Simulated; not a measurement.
Results of a calculation; reference values are marked as such.
Fractional charge and spin in the 6d shell of dubnium: the spin-up occupation runs from 1 to 2 and the spin-down occupation from 0 to 1; the fullest corner is Db, [Rn] 5f14 7s2 6d(up 2, down 1). Level of theory: scalar-relativistic Kohn-Sham, PBE, spin-polarised, spherical densities, finite nucleus; Fermi nuclear charge, rms radius of each element as measured or else 0.836 A^(1/3) + 0.57 fm (a radial shooting solver on a logarithmic mesh with Libxc functionals). Energy (eV) above the fullest corner. The planes named below are the two flat planes that join the four corners, with an edge along up + down = one added electron.

down \ up       1     1.5      2
0          21.728  12.824  6.172
0.5        13.142   6.616  2.170
1           6.764   2.444  0.000

Corners above the fullest one (they belong to Db+ and the next ion): (up 2, down 0) 6.172 eV, (up 1, down 1) 6.764 eV, (up 1, down 0) 21.728 eV. With half an added electron in each spin the energy lies 0.148 eV from the planes, and with half an added electron in spin up alone -1.125 eV. The planes are only a guide here: the flat-plane condition holds for ground states with one frontier orbital, while this shell is degenerate and averaged over m.

Time and hardware: 9 timed runs behind this needed 0.47 to 0.5 s of wall time each (median 0.48 s), on one thread (processor not recorded).
